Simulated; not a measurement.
Program: an electronic-structure code. Geometries: PBE0-D4/def2-TZVP. ΔE: electronic, gas phase. CBS: MP2 limit from def2 TZ/QZ plus the TZ coupled-cluster correction, frozen cores. This one scheme is used for every species. DFT in def2-TZVPP. B3LYP here is the variant with VWN-RPA as its local correlation; programs differ in this. HSE06 is defined as in plane-wave codes. For Ge outer-core shells are correlated without core-valence functions, which leaves a few kJ/mol of doubt a bond. Scalar relativity is left out up to krypton. One conformer a species, not always the lowest.

`FB[CH2][GeH3]` + HCl → `Cl[CH2][GeH3]` + `BF`  (substitution at a C–B bond)

`FB[CH2][GeH3]`:

Z-matrix (Å, degrees):
```
C
B 1 1.539
Ge 1 1.979 2 108.7
H 1 1.092 2 112.6 3 115.9
H 1 1.092 2 113.6 3 -117.9
F 2 1.330 1 119.9 3 92.8
H 2 1.201 1 123.7 3 -84.4
H 3 1.536 1 110.0 2 -61.7
H 3 1.537 1 110.2 2 58.8
H 3 1.537 1 108.5 2 178.4
```

HCl:

Cartesian coordinates in Å:
```
Cl 0.265 -0.577 -0.074
H -0.265 0.577 0.074
```

`Cl[CH2][GeH3]`:

```xyz
8

Cl    0.288    1.043   -1.992
C    -0.617    0.576   -0.531
Ge    0.482   -0.574    0.626
H    -0.903    1.491   -0.014
H    -1.519    0.059   -0.853
H     0.864   -1.841   -0.150
H     1.743    0.196    1.040
H    -0.337   -0.949    1.874
```

`BF`:

Cartesian coordinates in Å:
```
B 0.040 0.022 -0.020
F -1.027 -0.549 0.499
H 1.097 -0.517 0.143
H -0.111 1.045 -0.623
```

| level | ΔE (kcal/mol) | difference from CCSD(T)/CBS |
| --- | --- | --- |
| LDA (SPW92) | 27.2 | 2.9 |
| r2SCANh-D4 | 25.7 | 1.4 |
| HSE06-D4 | 25.1 | 0.8 |
| B2PLYP | 23.8 | -0.5 |
| B3LYP | 23.5 | -0.8 |
| BHLYP | 23.9 | -0.4 |
| RPA@PBE/def2-TZVPP | 22.9 | -1.4 |
| HF/def2-SVP | 24.1 | -0.2 |
| MP2/def2-SVP | 26.4 | 2.1 |
| CCSD/CBS(def2) | 24.4 | 0.1 |
| CCSD(T)/CBS | 24.3 | 0 |

Largest T1 diagnostic among the species: 0.013.

From BLYP to BHLYP (50 % exact exchange), in def2-TZVPP and without D4, ΔE moves by +1.2 kcal/mol. Leaving LDA and LC-ωPBE aside and taking each functional with its dispersion term where it has one, the values, not all of them listed here, spread over 3.9 kcal/mol, from BLYP-D4 to B97M-V. LDA lies +2.7 kcal/mol from PBE without D4. At CCSD(T), def2-SVP lies +1.4 kcal/mol from the extrapolated value and def2-TZVPP +0.6 kcal/mol.

CCSD(T)/CBS has its own doubt, a few kJ/mol and more with outer-core shells, so smaller differences from it don't rank the levels.

Wall times of runs on species here (2 to 10 atoms): HSE06-D4/def2-TZVPP single point, 0.35 s on 2 threads; PBE0-D4/def2-TZVPP single point (4 runs), 0.2 to 3.7 s each on 2 to 4 threads; LC-wPBE/def2-TZVPP single point (2 runs), 2.9 to 3.4 s each on 2 to 4 threads; r2SCANh-D4/def2-TZVPP single point (4 runs), 0.6 to 7 s each on 2 to 4 threads; PBE0-D4/def2-TZVP relaxation (4 runs), 0.65 to 51 s each on 2 to 4 threads; PBE0-D4/def2-TZVP vibrational analysis (4 runs), 1.5 s to 2.4 min each on 2 to 4 threads. They ran on Arm Neoverse V1 or virtual AMD Turin (where recorded). Some hosts were shared, and the program was a development build.
